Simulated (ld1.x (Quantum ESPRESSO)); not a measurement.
**Transferability test, TM semilocal potential for radon (Rn)**

ld1.x (Quantum ESPRESSO) 7.5 input, shortened:

```
&input
   title='Rn', zed=86., rel=1, dft='BLYP', iswitch=3,
   config='[Xe] 4f14 5d10 6s2 6p6'
 /
 &inputp
   pseudotype=1, tm=.true., lloc=2,
   nlcc=.false.
 /
3
6S  1  0   2.00   0.00  1.30  1.30  0.0
6P  2  1   6.00   0.00  2.05  2.05  0.0
5D  3  2  10.00   0.00  1.50  1.50  0.0
 &test
   configts(1)='5d10 6s2 6p6'
 /
```

Energies are relative to the spin-unpolarised reference configuration 5d10 6s2 6p6; without spin polarisation the order of configurations can differ from experiment. The frozen-core shift is the all-electron ΔE with the core orbitals held at their reference shape minus the fully relaxed ΔE.

| valence configuration | charge | ΔE all-electron (eV) | error AE − PS (meV) | frozen-core shift (meV) |
| --- | --- | --- | --- | --- |
| 5d10 6s2 6p5 | +1 | 11.574 | -2.8 | +5.1 |
| 5d10 6s2 6p4 | +2 | 31.791 | +1.7 | +15 |
| 5d10 6s2 6p3 | +3 | 61.362 | +22 | +31 |
| 5d10 6s1 6p6 | +1 | 26.590 | +9.3 | +7.5 |
| 5d10 6s2 6p5.5 | +0.5 | 4.758 | -1.9 | +2.0 |
| 5d10 6s2 6p2 | +4 | 100.873 | +66 | +57 |

Question: What are ΔE and the potential's error for 5d9 6s2 6p6?

Answer: ΔE = 53.028 eV all-electron; the error (AE − PS) is +61 meV.

Levels in the configuration 5d10 6s2 6p5.5:

| level | all-electron (eV) | pseudo (eV) |
| --- | --- | --- |
| 5d | -50.562 | -50.525 |
| 6s | -26.070 | -26.062 |
| 6p | -11.542 | -11.539 |

ld1.x printed “convergence not achieved” for 7 of the counted tests; their residual had stalled under 1e-8, short of the target of 1e-14.

Cost: the run behind this needed 7.6 s of wall time on one thread (processor not recorded).
